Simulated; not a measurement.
Pm3+, configuration [Xe] 4f4. Method: scalar-relativistic Kohn-Sham, PBE, spin-unpolarised, spherical densities, finite nucleus; Fermi nuclear charge, rms radius 4.962 fm; computed with a radial shooting solver on a logarithmic mesh with Libxc functionals.

Radial electron density D(r) = 4 pi r^2 rho(r):

r (bohr),D(r) (e/bohr)
0.003292,21.63
0.004356,31.35
0.005764,43.57
0.007626,57.35
0.01001,70.02
0.01324,78.91
0.01752,80.51
0.023,75.70
0.03044,71.20
0.04027,77.35
0.05286,94.47
0.06994,106.8
0.09254,96.84
0.1224,80.19
0.1607,85.33
0.2126,92.42
0.2814,64.86
0.3693,37.50
0.4886,40.86
0.6465,38.92
0.8486,21.95
1.123,12.01
1.486,8.476
1.966,4.091
2.58,1.050
3.414,0.1178
4.517,0.004853

D(r) has 4 maxima, at r = 0.0160, 0.0716, 0.199, 0.551 bohr, and minima at 0.0309, 0.132, 0.400 bohr, inside which lie 1.95, 11.13, 29.13 electrons.

Cost: the calculation behind this took 0.13 s (wall time) on one thread (processor not recorded).
